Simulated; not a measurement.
Task: These are the eigenvalues of the occupied orbitals of an atom or ion with whole-number occupations (eV). Calculated with a radial shooting solver on a logarithmic mesh with Libxc functionals: scalar-relativistic Kohn-Sham, PBE, spin-polarised, spherical densities, finite nucleus; Fermi nuclear charge, rms radius of each element as measured or else 0.836 A^(1/3) + 0.57 fm.

| orbital | eigenvalue |
|---|---|
| 1s | -110084.8 |
| 2s | -20556.62 |
| 2p | -17243.79 |
| 3s | -5280.823 |
| 3p | -4355.193 |
| 3d | -3521.911 |
| 4s | -1454.851 |
| 4p | -1151.830 |
| 4d | -836.6586 |
| 4f | -499.3283 |
| 5s | -449.3679 |
| 5p | -355.9004 |
| 5d | -253.7166 |

Which element is it, and in what charge state? The configuration may be excited. Open shells, if any, are filled with parallel spins first.

Result: Z = 90, thorium, charge +12: Th12+ in [Xe] 4f14 5d10. The list shows which subshells hold electrons but not how many an open one holds; the 1s level, -4045.5 hartree, gives Z - s = 90.0 by -(Z - s)^2/2, which with screening and relativity narrows Z to a few neighbours, and the depths of the outer levels then fix element, charge and occupations together.

Run time: the run behind this took 0.29 s on one thread (processor not recorded).
